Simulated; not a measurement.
Consider the cleavage of the Si–Zn bond: `C[SiH](F)[ZnH]` + `BO` → `BO[SiH](C)F` + `[ZnH2]`.

Isolated molecules relaxed with PBE0-D4/def2-TZVP; ΔE leaves out vibrations. CCSD(T)/CBS is the MP2 limit (def2-TZVPP, def2-QZVPP) plus CCSD(T) − MP2 in def2-TZVPP, frozen cores. This one scheme is used for every species. Functionals use def2-TZVPP. B3LYP here is the variant with VWN-RPA as its local correlation; programs differ in this. Scalar relativity is left out up to krypton. One conformer a species, not always the lowest.

`C[SiH](F)[ZnH]`:

```xyz
9

C     0.622   -1.187   -0.371
Si    0.220    0.372    0.577
F     1.527    1.328    0.518
Zn   -1.656    1.615   -0.255
H    -0.208   -1.896   -0.292
H     0.792   -0.984   -1.430
H     1.516   -1.667    0.037
H     0.062   -0.002    2.016
H    -2.875    2.420   -0.800
```

`BO`:

```xyz
5

B     0.099   -0.063   -0.404
O    -0.155   -0.412    0.873
H     0.369   -0.948   -1.162
H     0.052    1.088   -0.746
H    -0.366    0.335    1.439
```

`BO[SiH](C)F`:

Cartesian coordinates in Å:
```
B -1.277 -0.011 1.909
O -0.943 -0.174 0.612
Si 0.495 -0.475 -0.135
C 0.605 0.543 -1.664
F 0.494 -2.021 -0.526
H -2.432 0.169 2.175
H -0.425 -0.040 2.758
H 1.604 -0.264 0.823
H -0.247 0.345 -2.320
H 0.605 1.608 -1.417
H 1.522 0.320 -2.213
```

`[ZnH2]`:

Z-matrix (Å, degrees):
```
Zn
H 1 1.544
H 1 1.544 2 180.0
```

Q: Is it downhill or uphill in electronic energy at CCSD(T)/CBS, and by how much? (An estimate is asked.)

A: The calculation gave: Downhill: ΔE = -1.08 eV.

Q: What do these levels give: r2SCAN-D4, ωB97M-V, B3LYP, MP2/def2-TZVPP, CCSD/def2-TZVPP, SCS-MP2/def2-QZVPP? (Best estimate.)

A: the program gave: r2SCAN-D4 -1.07, ωB97M-V -1.09, B3LYP -1.03, MP2/def2-TZVPP -1.16, CCSD/def2-TZVPP -1.15, SCS-MP2/def2-QZVPP -1.17 eV.

Largest T1 diagnostic among the species: 0.016.

In def2-TZVPP, CCSD(T) changes the Hartree–Fock value by +0.19 eV (the triples alone add +0.03 eV) and MP2 changes it by +0.15 eV. From PBE to PBE0 (25 % exact exchange), in def2-TZVPP and without D4, ΔE moves by −0.10 eV. The D4 term adds −0.04 eV with B3LYP and −0.02 eV with PBE0; it sums over pairs of atoms, weighted by their polarisabilities, and B3LYP, whose exchange is more repulsive, gets the larger term.

Wall-clock times of runs on species here (3 to 11 atoms): PBE0-D4/def2-TZVPP single point (4 runs), 0.65 to 2.4 s each on 2 to 4 threads; r2SCAN-D4/def2-TZVPP single point (4 runs), 1.4 to 4.2 s each on 2 to 4 threads; wB97M-V/def2-TZVPP single point (4 runs), 2.7 to 9.5 s each on 2 to 4 threads; PBE0-D4/def2-TZVP vibrational analysis (2 runs), 9 to 13 s each on 2 threads; MP2/def2-QZVPP single point, 18 s on 4 threads; CCSD(T)/def2-TZVPP single point (2 runs), 2.5 s to 2.3 min each on 2 to 4 threads. The processor was Arm Neoverse V2 (where recorded). Some hosts were shared with other jobs. The program was a development build.
